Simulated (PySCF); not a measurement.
C3H9BO.
Numbering: `[BH2:1][CH2:2][CH2:3][O:4][CH3:5]` (hydrogens: H6, H7 on B1; H8, H9 on C2; H10, H11 on C3; H12, H13, H14 on C5)

Method used: PySCF, PBE0-D3(BJ)/def2-SVP geometry optimisation, gas phase.

Q: Give the optimised bond lengths and angles.

A: 
```json
{"bond": "B1–C2", "length (bohr)": "2.937", "order": "single"}
{"bond": "C2–C3", "length (bohr)": "2.855", "order": "single"}
{"bond": "C3–O4", "length (bohr)": "2.642", "order": "single"}
{"bond": "O4–C5", "length (bohr)": "2.629", "order": "single"}
{"bond": "B1–H6, B1–H7", "length (bohr)": "2.290", "order": "single"}
{"bond": "C2–H8, C2–H9", "length (bohr)": "2.095", "order": "single"}
{"bond": "C3–H10, C3–H11", "length (bohr)": "2.100", "order": "single"}
{"bond": "C5–H12", "length (bohr)": "2.077", "order": "single"}
{"bond": "C5–H13, C5–H14", "length (bohr)": "2.096", "order": "single"}
```

Bonds in one row agree within 0.02 bohr and their mean is given. Orders are formal, as drawn. A selection of angles:
```json
{"angle": "C2–B1–H6", "degrees": "122.3"}
{"angle": "C2–B1–H7", "degrees": "119.5"}
{"angle": "H6–B1–H7", "degrees": "118.2"}
{"angle": "B1–C2–C3", "degrees": "118.0"}
{"angle": "B1–C2–H8", "degrees": "107.8"}
{"angle": "C3–C2–H8", "degrees": "110.1"}
{"angle": "H8–C2–H9", "degrees": "102.6"}
{"angle": "C2–C3–O4", "degrees": "109.6"}
{"angle": "C2–C3–H10", "degrees": "110.1"}
{"angle": "O4–C3–H10", "degrees": "110.4"}
{"angle": "H10–C3–H11", "degrees": "106.0"}
{"angle": "C3–O4–C5", "degrees": "113.5"}
{"angle": "O4–C5–H12", "degrees": "108.1"}
{"angle": "O4–C5–H13", "degrees": "112.1"}
{"angle": "H12–C5–H13", "degrees": "108.4"}
```

Dihedral angles: B1–C2–C3–O4 179° (antiperiplanar); C2–C3–O4–C5 180° (antiperiplanar).

Of the pairs four or more bonds apart, H10···H14 is among the closest relative to their van der Waals radii: 2.43 Å, 101 % of the sum of Bondi's values. The 5 heavy atoms lie in one plane (0.004 Å rms). B1 (three-coordinate boron) is planar (angles 122.3°, 119.5° and 118.2°, sum 360.0°, 0.00 Å off the plane of its three neighbours).

Point group: Cs (tolerance 0.08 Å). Stationary, but not proved a minimum. The numbers are those of one conformer (H–B1–C2–C3 0° and 180°, B1–C2–C3–O4 179°, C2–C3–O4–C5 180°).

Time and hardware: the PBE0-D3(BJ)/def2-SVP geometry optimisation behind this (14 atoms in its input) took 49 s of wall time on one thread of Arm Neoverse N1, with a peak memory of 0.47 GiB. The host was shared, so the time is rough.
